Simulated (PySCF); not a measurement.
Ligands exchanged one at a time, Ge Cl-OCH3. Gas-phase values, no solvent. One relaxed conformer stands for each flexible species; it need not be the lowest. Strings in code marks are SMILES.

The S1 excitation (TDA) from two functionals at the same geometries (PBE0-D3(BJ)/def2-SVP), both in PySCF: PBE-D3(BJ)/def2-TZVP and M06-2X/def2-TZVP. Excitations are Tamm–Dancoff values on a coarser integration grid. The basis has no diffuse functions, so Rydberg states are missing or too high.

```
species                                                                                                 PBE-D3(BJ)/def2-TZVP (eV)  M06-2X/def2-TZVP (eV)
------------------------------------------------------------------------------------------------------  -------------------------  ---------------------
0 of 4 Cl replaced by OCH3                                                                                                   5.04                   6.59
1 of 4 Cl replaced by OCH3 (`[Ge]([Cl])([O]C)([Cl])[Cl]`)                                                                    4.69                   6.79
2 of 4 Cl replaced by OCH3 (`C[O][Ge]([Cl])([Cl])[O]C` (C–O–Ge–Cl torsion 58°, Cl–Ge–O–C torsion 58°))                       5.07                   7.07
3 of 4 Cl replaced by OCH3 (`[Ge]([O]C)([O]C)([Cl])[O]C`)                                                                    5.55                   7.41
```

Over these rows, drawn at random from the members with no instability flagged (it was tested for open shells, ions and some series alone), PBE minus M06-2X: mean -1.88 eV, from -2.09 eV to -1.55 eV.
